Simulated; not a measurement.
The numbers below are computed, except where a source is named.
Am13+, configuration [Hg] 6p2. Level of theory: Dirac Kohn-Sham, LB94 model potential, spin-unpolarised, spherical densities, finite nucleus; open shells fill j = l - 1/2 first; Fermi nuclear charge, rms radius 5.9048 fm (a radial shooting solver on a logarithmic mesh with Libxc functionals).

Unscreened Slater integrals over Kohn-Sham orbitals (cm^-1). Large and small components are both included. Empty in this configuration: 5f5/2.

integral          value
F0(6p1/2,6p1/2)  155210
F0(6p1/2,6s1/2)  159270
G1(6p1/2,6s1/2)  110670
F0(6p1/2,5d5/2)  180740
G3(6p1/2,5d5/2)   26264
F0(6p1/2,5d3/2)  181890
G1(6p1/2,5d3/2)   25807
F0(6p1/2,5f5/2)  172390
G2(6p1/2,5f5/2)   48819
F0(6s1/2,6s1/2)  163820
F0(6s1/2,5d5/2)  188340
G2(6s1/2,5d5/2)   34963
F0(6s1/2,5d3/2)  189620
G2(6s1/2,5d3/2)   31748
F0(6s1/2,5f5/2)  178870
G3(6s1/2,5f5/2)   49353
F0(5d5/2,5d5/2)  246720
F2(5d5/2,5d5/2)  131310
F4(5d5/2,5d5/2)   90073
F0(5d5/2,5d3/2)  250260
F2(5d5/2,5d3/2)  132910
G2(5d5/2,5d3/2)  132440
G4(5d5/2,5d3/2)   90859
F0(5d5/2,5f5/2)  223230
F2(5d5/2,5f5/2)  114370
F4(5d5/2,5f5/2)   76594
G1(5d5/2,5f5/2)  141130
G3(5d5/2,5f5/2)   89002
G5(5d5/2,5f5/2)   64231
F0(5d3/2,5d3/2)  254030
F2(5d3/2,5d3/2)  134910
F0(5d3/2,5f5/2)  225700
F2(5d3/2,5f5/2)  114350
G1(5d3/2,5f5/2)  139940
G3(5d3/2,5f5/2)   88024
F0(5f5/2,5f5/2)  205970
F2(5f5/2,5f5/2)  107330
F4(5f5/2,5f5/2)   72185

Cost: the calculation behind this needed 0.13 s (wall time) on one thread (processor not recorded).
